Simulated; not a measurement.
Dispersion coefficients C6 (hartree bohr^6) between ground-configuration atoms and ions, from the Casimir-Polder integral (3/pi) of alpha_A(iw) alpha_B(iw). All-electron calculation, scalar-relativistic Kohn-Sham, LDA (Slater exchange, Perdew-Wang correlation), spin-polarised, spherical densities, finite nucleus; open shells are filled with parallel spins first (spin-orbit coupling, left out, can overturn this in heavy ions); Fermi nuclear charge, rms radius of each element as measured or else 0.836 A^(1/3) + 0.57 fm. Program: a radial shooting solver on a logarithmic mesh with Libxc functionals. Response by self-consistent Sternheimer equations with the Hartree and adiabatic LDA kernel, the relativistic mass of each level held fixed and spin-orbit coupling left out. For heavy and open-shell atoms this level of theory can miss by tens of per cent.

C6,Ni,Sb,Tb+,No,Si,Ba+,Mg+,Lu3+,Rh
Ni,343.8,,,,,,,,
Sb,419.3,519.0,,,,,,,
Tb+,428.2,515.8,544.5,,,,,,
No,672.3,808.7,852.7,1337,,,,,
Si,342.8,419.5,423.8,666.4,343.2,,,,
Ba+,609.0,724.5,785.5,1230,601.2,1150,,,
Mg+,204.7,244.9,258.9,407.3,203.3,374.2,124.8,,
Lu3+,65.19,86.19,79.46,121.5,64.18,105.0,34.57,22.21,
Rh,393.9,482.4,492.0,770.5,392.1,699.1,233.3,78.57,453.6

Static polarisabilities (bohr^3): Ni ([Ar] 3d8 4s2) 43.91, Sb ([Kr] 4d10 5s2 5p3) 47.31, Tb+ ([Xe] 4f9 6s1) 65.80, No ([Rn] 5f14 7s2) 101.3, Si ([Ne] 3s2 3p2) 41.93, Ba+ ([Xe] 6s1) 110.6, Mg+ ([Ne] 3s1) 30.35, Lu3+ ([Xe] 4f14) 4.515, Rh ([Kr] 4d8 5s1) 51.34. The combination rule 2 Ca Cb / ((alpha_b/alpha_a) Ca + (alpha_a/alpha_b) Cb) gives 783.1 for Tb+-Ba+, against 785.5 from the integral.

Time and hardware: 9 timed runs behind this needed 0.39 to 2.6 s of wall time each (median 1.5 s), on one thread (processor not recorded).
